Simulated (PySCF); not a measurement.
PySCF input (TPSS/def2-TZVPD):

```python
from pyscf import gto, scf, dft

mol = gto.M(
    atom='''
    Ge   -0.00111275    0.00073862    0.04560348
    H     0.02372375   -1.36442459   -0.70760372
    H     0.01188437    1.34078877   -0.75170776
    ''',
    basis='def2-tzvpd',
    charge=1,
    spin=1,
    verbose=4,
)

mf = dft.UKS(mol, xc='tpss').density_fit(auxbasis='def2-universal-jkfit')
mf.grids.level = 3
mf.conv_tol = 1e-9
mf.max_cycle = 100
mf.max_memory = 1500
mf.kernel()
if not mf.converged:
    mf = mf.newton()
    mf.kernel(mf.make_rdm1())
for _ in range(2):
    mo, _, stable, _ = mf.stability(return_status=True)
    if stable:
        break
    mf.kernel(mf.make_rdm1(mo, mf.mo_occ))
mf.analyze()
```

Output:

```
PySCF version 2.14.0

[INPUT] verbose = 4
[INPUT] num. atoms = 3
[INPUT] num. electrons = 33
[INPUT] charge = 1
[INPUT] spin (= nelec alpha-beta = 2S) = 1
[INPUT] symmetry False subgroup None
[INPUT] Mole.unit = angstrom
[INPUT] Symbol           X                Y                Z      unit          X                Y                Z       unit  Magmom
[INPUT]  1 Ge    -0.001112750000   0.000738620000   0.045603480000 AA   -0.002102792745   0.001395789510   0.086178087527 Bohr   0.0
[INPUT]  2 H      0.023723750000  -1.364424590000  -0.707603720000 AA    0.044831390148  -2.578388792722  -1.337177235523 Bohr   0.0
[INPUT]  3 H      0.011884370000   1.340788770000  -0.751707760000 AA    0.022458204463   2.533723566192  -1.420521792110 Bohr   0.0

nuclear repulsion = 21.9143085393705
number of shells = 28
number of NR pGTOs = 128
number of NR cGTOs = 72
basis = def2-tzvpd
ecp = {}

******** <class 'pyscf.df.df_jk.DFUKS'> ********
method = DFUKS
initial guess = minao
damping factor = 0
level_shift factor = 0
DIIS = <class 'pyscf.scf.diis.CDIIS'>
diis_start_cycle = 1
diis_space = 8
diis_damp = 0
SCF conv_tol = 1e-09
SCF conv_tol_grad = None
SCF max_cycles = 100
direct_scf = False
number electrons alpha = 17  beta = 16
XC library pyscf.dft.libxc version 7.1.2
    S. Lehtola, C. Steigemann, M. J. T. Oliveira, and M. A. L. Marques,  SoftwareX 7, 1–5 (2018)
XC functionals = tpss
    J. Tao, J. P. Perdew, V. N. Staroverov, and G. E. Scuseria,  Phys. Rev. Lett. 91, 146401 (2003)
    J. P. Perdew, J. Tao, V. N. Staroverov, and G. E. Scuseria,  J. Chem. Phys. 120, 6898 (2004)
    J. Tao, J. P. Perdew, V. N. Staroverov, and G. E. Scuseria,  Phys. Rev. Lett. 91, 146401 (2003)
    J. P. Perdew, J. Tao, V. N. Staroverov, and G. E. Scuseria,  J. Chem. Phys. 120, 6898 (2004)
radial grids:
    Treutler-Ahlrichs [JCP 102, 346 (1995); DOI:10.1063/1.469408] (M4) radial grids

becke partition: Becke, JCP 88, 2547 (1988); DOI:10.1063/1.454033
pruning grids: <function nwchem_prune>
grids dens level: 3
symmetrized grids: False
atomic radii adjust function: <function treutler_atomic_radii_adjust>
small_rho_cutoff = 0
Set gradient conv threshold to 3.16228e-05
tot grids = 40256
init E= -2077.38169073558
  alpha nocc = 17  HOMO = -0.201419796238967  LUMO = -0.136269051913745
  beta  nocc = 16  HOMO = -0.344823349529859  LUMO = -0.201419796238968

WARN: HOMO -0.201419796238967 >= LUMO -0.201419796238968

cycle= 1 E= -2077.70701919717  delta_E= -0.325  |g|= 0.649  |ddm|= 1.03
[...]
  beta  nocc = 16  HOMO = -0.587917023797998  LUMO = -0.432275023217579
  HOMO = -0.499307364529  LUMO = -0.432275023218  gap/eV = 1.82404
Extra cycle  E= -2077.78863611967  delta_E= 5.46e-12  |g|= 1.15e-06  |ddm|= 4.53e-06
converged SCF energy = -2077.78863611967  <S^2> = 0.75258749  2S+1 = 2.0025858
uhf_internal: lowest eigs of H = [0.14939828 0.27967206 0.31392278]
<class 'pyscf.df.df_jk.DFUKS'> wavefunction is stable in the internal stability analysis
**** SCF Summaries ****
Total Energy =                       -2077.788636119669718
Nuclear Repulsion Energy =              21.914308539370548
One-electron Energy =                -2927.787693707532526
Two-electron Energy =                  828.084749048492313
Two-electron Coulomb Energy =          907.504940425540440
DFT Exchange-Correlation Energy =      -79.420191377048184
HOMO-LUMO gap [eV] =                     1.824042915259019
**** MO energy ****
                             alpha | beta                alpha | beta
MO #1   energy= -398.053441773183  | -398.052245243451  occ= 1 | 1
MO #2   energy= -49.6272538891955  | -49.6270160769521  occ= 1 | 1
MO #3   energy= -44.1682966729485  | -44.1680773878449  occ= 1 | 1
MO #4   energy= -44.1646408172425  | -44.1630473670586  occ= 1 | 1
MO #5   energy= -44.1621823255765  | -44.1617213308149  occ= 1 | 1
MO #6   energy= -6.36170279623986  | -6.36017552903084  occ= 1 | 1
MO #7   energy= -4.55902652102153  | -4.55770014048739  occ= 1 | 1
MO #8   energy= -4.54733241338041  | -4.5438393072072   occ= 1 | 1
MO #9   energy= -4.54069861913195  | -4.54016335974084  occ= 1 | 1
MO #10  energy= -1.43130892641629  | -1.42800756181359  occ= 1 | 1
MO #11  energy= -1.42930169887869  | -1.42438802283214  occ= 1 | 1
MO #12  energy= -1.42396624817093  | -1.4226065443458   occ= 1 | 1
MO #13  energy= -1.41724630710489  | -1.41297419312848  occ= 1 | 1
MO #14  energy= -1.41563592345635  | -1.41185909187106  occ= 1 | 1
MO #15  energy= -0.783384669171327 | -0.757719521075455 occ= 1 | 1
MO #16  energy= -0.609682135362506 | -0.587917023797998 occ= 1 | 1
MO #17  energy= -0.499307364529351 | -0.432275023217579 occ= 1 | 0
MO #18  energy= -0.412459600732926 | -0.39227648761698  occ= 0 | 0
MO #19  energy= -0.252809150808262 | -0.234694728291653 occ= 0 | 0
MO #20  energy= -0.209072908176322 | -0.177066858953278 occ= 0 | 0
MO #21  energy= -0.158258760315663 | -0.146788344400719 occ= 0 | 0
MO #22  energy= -0.120587451827681 | -0.11426969441101  occ= 0 | 0
MO #23  energy= -0.114460398146879 | -0.0949028639359629 occ= 0 | 0
MO #24  energy= -0.113332807498949 | -0.0918815078976292 occ= 0 | 0
MO #25  energy= -0.0869237679887265 | -0.0793617529281097 occ= 0 | 0
MO #26  energy= -0.047459427366694 | -0.0268547485198738 occ= 0 | 0
MO #27  energy= -0.027665140033891 | -0.0144147435393869 occ= 0 | 0
MO #28  energy= -0.00535890068672895 | 0.0112552508533024 occ= 0 | 0
MO #29  energy= 0.00304265131309833 | 0.0141899530173347 occ= 0 | 0
MO #30  energy= 0.0366209153376644 | 0.0510682747812545 occ= 0 | 0
MO #31  energy= 0.049819490274146  | 0.059099742755377  occ= 0 | 0
MO #32  energy= 0.0733020919062586 | 0.0966795491586208 occ= 0 | 0
MO #33  energy= 0.0875307454425345 | 0.10644080645473   occ= 0 | 0
MO #34  energy= 0.102471845319659  | 0.116185637057038  occ= 0 | 0
MO #35  energy= 0.108276399707462  | 0.118812254407693  occ= 0 | 0
MO #36  energy= 0.127876420329551  | 0.137023131400975  occ= 0 | 0
MO #37  energy= 0.129689304403351  | 0.141538659114689  occ= 0 | 0
MO #38  energy= 0.157701330854902  | 0.173893070678935  occ= 0 | 0
MO #39  energy= 0.189842241999179  | 0.203293682233712  occ= 0 | 0
MO #40  energy= 0.241058941889848  | 0.248323951554741  occ= 0 | 0
MO #41  energy= 0.28502630885083   | 0.309188259763703  occ= 0 | 0
MO #42  energy= 0.364817051315281  | 0.382440874952714  occ= 0 | 0
MO #43  energy= 0.40283425419474   | 0.416808595903341  occ= 0 | 0
MO #44  energy= 0.699149925634691  | 0.705012663503056  occ= 0 | 0
MO #45  energy= 0.701472540291506  | 0.728439681623508  occ= 0 | 0
MO #46  energy= 0.707684613739499  | 0.734164826825094  occ= 0 | 0
MO #47  energy= 0.712259395564893  | 0.738663740131942  occ= 0 | 0
MO #48  energy= 0.714048382078943  | 0.742490592539291  occ= 0 | 0
MO #49  energy= 0.737878303548561  | 0.77451993802788   occ= 0 | 0
MO #50  energy= 0.750857055347279  | 0.781417220064521  occ= 0 | 0
MO #51  energy= 0.764494475038418  | 0.790408421044114  occ= 0 | 0
MO #52  energy= 0.771513414905583  | 0.802340082079961  occ= 0 | 0
MO #53  energy= 0.803773369648093  | 0.838024523838024  occ= 0 | 0
MO #54  energy= 0.868599899651002  | 0.886755840847109  occ= 0 | 0
MO #55  energy= 0.974164906589612  | 1.00477860544683   occ= 0 | 0
MO #56  energy= 1.44411970336322   | 1.47843909823219   occ= 0 | 0
MO #57  energy= 1.52618890926115   | 1.5565245272079    occ= 0 | 0
MO #58  energy= 1.58518324765654   | 1.61397486090543   occ= 0 | 0
MO #59  energy= 1.71883827607419   | 1.7511719876087    occ= 0 | 0
MO #60  energy= 2.04153219862176   | 2.07141217705339   occ= 0 | 0
MO #61  energy= 2.14089737646032   | 2.16328862430532   occ= 0 | 0
MO #62  energy= 2.25418736631622   | 2.28068293089372   occ= 0 | 0
MO #63  energy= 2.37538182461595   | 2.38839165820751   occ= 0 | 0
MO #64  energy= 2.3967487820932    | 2.40432748304163   occ= 0 | 0
MO #65  energy= 2.39874550456934   | 2.41007849554362   occ= 0 | 0
MO #66  energy= 2.40496793700423   | 2.42605953562157   occ= 0 | 0
MO #67  energy= 2.58224623885378   | 2.6150615048569    occ= 0 | 0
MO #68  energy= 2.64240513058429   | 2.67860180816686   occ= 0 | 0
MO #69  energy= 3.31318690282269   | 3.31926111937259   occ= 0 | 0
MO #70  energy= 3.57806090609638   | 3.59639557202208   occ= 0 | 0
MO #71  energy= 3.93347578083354   | 3.94118449420448   occ= 0 | 0
MO #72  energy= 5.07502699740479   | 5.08355029953514   occ= 0 | 0

To work with the spin densities directly, `use mulliken_meta_spin()` only printing them here.

 ** Mulliken spin pop alpha/beta on meta-lowdin orthogonal AOs **
 ** Mulliken Spin Density (per AO)  **
spin_pop of  0 Ge 1s        0.00000
spin_pop of  0 Ge 2s        0.00000
spin_pop of  0 Ge 3s        0.00001
spin_pop of  0 Ge 4s        0.15798
spin_pop of  0 Ge 5s        0.00062
spin_pop of  0 Ge 6s        0.00011
spin_pop of  0 Ge 7s        0.00004
spin_pop of  0 Ge 2px      -0.00000
spin_pop of  0 Ge 2py      -0.00000
spin_pop of  0 Ge 2pz       0.00000
spin_pop of  0 Ge 3px      -0.00001
spin_pop of  0 Ge 3py      -0.00001
spin_pop of  0 Ge 3pz       0.00002
spin_pop of  0 Ge 4px       0.00037
spin_pop of  0 Ge 4py      -0.02105
spin_pop of  0 Ge 4pz       0.64247
spin_pop of  0 Ge 5px       0.00000
spin_pop of  0 Ge 5py       0.00016
spin_pop of  0 Ge 5pz       0.00607
spin_pop of  0 Ge 6px      -0.00000
spin_pop of  0 Ge 6py       0.00004
spin_pop of  0 Ge 6pz       0.00013
spin_pop of  0 Ge 3dxy     -0.00006
spin_pop of  0 Ge 3dyz     -0.00028
spin_pop of  0 Ge 3dz^2    -0.00016
spin_pop of  0 Ge 3dxz     -0.00016
spin_pop of  0 Ge 3dx2-y2    0.00008
[...]
```
